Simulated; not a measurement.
# Worked example: the enthalpy of C4H9I + C3H8S → C4H10S + C3H7I

Gas-phase species: C4H9I (tert-butyl iodide) `CC(C)(C)I`, singlet; C3H8S (2-propanethiol) `CC(C)S`, singlet; C4H10S (2-methyl-2-propanethiol) `CC(C)(C)S`, singlet; C3H7I (2-iodopropane) `CC(C)I`, singlet. The partners trade I for SH; both sit on C, so the bond types are kept.

Shapes, held fixed at every level: PBE0-D4/def2-TZVP. Flexible molecules stand in one conformer, not always the lowest. Programs: an electronic-structure code. The zero-point and thermal terms to 298 K, harmonic and unscaled (PBE0-D4/def2-TZVP), stand in the table.

At PBE0-D4/def2-TZVPP; 1 Eh = 2625.50 kJ/mol:

| species | energy (Eh) | H(298 K) − E (kJ/mol) | tabulated ΔfH (kJ/mol) |
| --- | --- | --- | --- |
| C4H9I | -455.448094 | 339.4 | -72.1 |
| C3H8S | -517.105665 | 288.5 | -76.2 |
| C4H10S | -556.389232 | 364.8 | -109.6 |
| C3H7I | -416.164256 | 263.1 | -40.3 |

**Question.** Work out the reaction enthalpy at 298 K from the calculation and from the table of heats.

**Answer.** 
1. Electronic: (-556.389232) + (-416.164256) − [(-455.448094) + (-517.105665)] = 0.000271 Eh = +0.7 kJ/mol.
2. Zero-point and thermal: (364.8) + (263.1) − [(339.4) + (288.5)] = 0.0 kJ/mol.
3. Computed ΔH = +0.7 kJ/mol.
4. From the heats of formation (CRC Handbook of Chemistry and Physics): (-109.6) + (-40.3) − [(-72.1) + (-76.2)] = -1.6 kJ/mol.
5. Computed less tabulated: +2.3 kJ/mol. Tabulated heats carry uncertainties of their own.

For atoms past krypton def2 sets carry core potentials with scalar relativity.

Run times: 8 timed runs behind this (inputs of 11 to 15 atoms) needed 1.8 s to 5.1 min of wall time each (median 49 s), on 2 to 4 threads of various AMD EPYC, Arm Neoverse and Intel Xeon processors (where recorded), plus one NVIDIA H100 GPU for 2 of the runs. Some hosts and some GPUs were shared with other jobs. The program was a development build.
